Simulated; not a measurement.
Consider the isomerisation: `C[Si]N(C)C` → `CC(=N)C[SiH3]`.

Isolated molecules relaxed with PBE0-D4/def2-TZVP; ΔE leaves out vibrations. CCSD(T)/CBS is the MP2 limit (def2-TZVPP, def2-QZVPP) plus CCSD(T) − MP2 in def2-TZVPP, frozen cores. DFT in def2-TZVPP. B3LYP here is the variant with VWN-RPA as its local correlation; programs differ in this. Each species was taken in one conformer, which may not be the lowest.

`C[Si]N(C)C`:

```xyz
14

C     0.354   -1.679   -1.559
Si   -0.479   -1.552    0.152
N    -0.239    0.108    0.528
C     0.416    1.145   -0.235
C    -0.747    0.609    1.789
H    -0.122   -1.026   -2.300
H     1.419   -1.422   -1.523
H     0.274   -2.706   -1.924
H     0.794    0.759   -1.179
H     1.258    1.569    0.326
H    -0.278    1.967   -0.451
H     0.063    1.013    2.409
H    -1.478    1.412    1.629
H    -1.235   -0.197    2.340
```

`CC(=N)C[SiH3]`:

Z-matrix (Å, degrees):
```
C
C 1 1.502
H 1 1.094 2 110.0
H 1 1.091 2 111.5 3 -120.7
H 1 1.094 2 110.8 3 117.8
N 2 1.269 1 125.2 3 115.6
C 2 1.497 1 115.9 3 -65.4
H 6 1.020 2 110.7 1 0.5
Si 7 1.887 2 111.8 1 -87.8
H 7 1.092 2 109.4 1 153.5
H 7 1.094 2 111.3 1 33.2
H 9 1.489 7 110.3 2 56.3
H 9 1.487 7 109.5 2 175.4
H 9 1.483 7 110.3 2 -64.0
```

Q: Is it downhill or uphill in electronic energy at CCSD(T)/CBS, and by how much? (Estimate.)

A: Computed: Downhill: ΔE = -8.0 kJ/mol.

Q: What do these levels give: PBE-D4, r2SCAN-D4, PBE0-D4, B3LYP-D4, ωB97X-V, ωB97M-V, B2PLYP, MP2/def2-TZVPP, CCSD/def2-TZVPP, SCS-MP2/def2-QZVPP, HF/CBS(def2), CCSD/CBS(def2)? (An estimate is asked.)

A: Computed: PBE-D4 -2.6, r2SCAN-D4 -15.5, PBE0-D4 -6.2, B3LYP-D4 -6.3, ωB97X-V -15.7, ωB97M-V -3.0, B2PLYP -9.8, MP2/def2-TZVPP -10.1, CCSD/def2-TZVPP -9.4, SCS-MP2/def2-QZVPP -14.4, HF/CBS(def2) -33.4, CCSD/CBS(def2) -8.6 kJ/mol.

Largest T1 diagnostic among the species: 0.014.

From PBE to PBE0 (25 % exact exchange), in def2-TZVPP and without D4, ΔE moves by −3.2 kJ/mol. In def2-TZVPP, CCSD(T) changes the Hartree–Fock value by +25.0 kJ/mol (the triples alone add +0.6 kJ/mol) and MP2 changes it by +23.7 kJ/mol.

Wall times of runs on species here (14 atoms): PBE-D4/def2-TZVPP single point (2 runs), 3.1 to 3.8 s each; r2SCAN-D4/def2-TZVPP single point (2 runs), 5.5 to 7.5 s each; B97M-V/def2-TZVPP single point, 11 s; wB97M-V/def2-TZVPP single point (2 runs), 13 to 18 s each; MP2/def2-QZVPP single point (2 runs), 33 to 54 s each; CCSD(T)/def2-TZVPP single point (2 runs), 3.8 to 5.3 min each. They ran on 4 threads of Arm Neoverse V1 or Arm Neoverse V2. The hosts were shared with other jobs. The program was a development build.
